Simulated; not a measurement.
Exchange energies: the exact (Fock) value of the Kohn-Sham orbitals and density-functional approximations, as 100 (|E| - |E exact|)/|E exact|, negative where the magnitude is too small. Species: Rf3+ [Rn] 5f14 7s1; Bi [Hg] 6p3; Cm89+ [He] 2s2 2p3. All-electron calculation, non-relativistic Kohn-Sham, exchange-only B88, spin-polarised, spherical densities, point nucleus. Program: a radial shooting solver on a logarithmic mesh with Libxc functionals. Every spin shell is full or empty, so the densities are truly spherical. Functionals are evaluated on that one density, not self-consistently.

functional           Rf3+        Bi     Cm89+
exact (hartree)  -527.256  -366.084  -120.923
LDA                 -3.35     -3.75     -9.43
B88                 +0.07     +0.05     -0.31
PBE                 -0.31     -0.36     -1.02
PBEsol              -1.59     -1.79     -4.20
PW86                -0.45     -0.42     +0.05
AM05                -3.20     -3.57     -7.87
SOGGA               -1.60     -1.79     -4.29
EV93                -0.55     -0.54     +1.75
APBE                +0.21     +0.22     +0.17
revTPSS             -0.86     -0.91     -0.59
SCAN                0.00     +0.04     +0.01
Tao-Mo              -0.81     -0.85     -0.33
TASK                -1.62     -1.80     -2.51

Time and hardware: 3 timed runs behind this took 0.12 to 0.51 s of wall time each, on one thread (processor not recorded).
